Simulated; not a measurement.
All-electron atom: Cl+ in [Ne] 3s2 3p(up 2, down 2) (spins set by hand, not the high-spin state).

All-electron calculation, non-relativistic Kohn-Sham, r2SCAN, spin-polarised, spherical densities, point nucleus; meta-GGA in the generalised Kohn-Sham scheme. Program: a radial shooting solver on a logarithmic mesh with Libxc functionals.

Energy parts (Ry):
part                       energy
total                  -919.17209
kinetic                 918.11023
electron-nucleus      -2172.72509
Hartree                 390.94110
exchange-correlation    -55.49833

Orbitals (lengths in bohr, moments of r in powers of bohr; r(90%) holds 90 % of the orbital's charge):
| orbital | occ. | eigenvalue (Ry) | <1/r> | <r> | r(90%) |
|---|---|---|---|---|---|
| 1s | 2 | -203.4482 | 16.55 | 0.09142 | 0.163 |
| 2s | 2 | -19.77954 | 3.301 | 0.4445 | 0.694 |
| 2p | 6 | -15.25799 | 3.201 | 0.4068 | 0.674 |
| 3s | 2 | -2.41324 | 0.9137 | 1.503 | 2.26 |
| 3p | 4 | -1.45016 | 0.7921 | 1.705 | 2.64 |

The highest occupied level is 3p at -19.730 eV. The electron density at the nucleus is 3223 e/bohr^3.

Time and hardware: the calculation behind this needed 0.08 s (wall time) on one thread (processor not recorded).
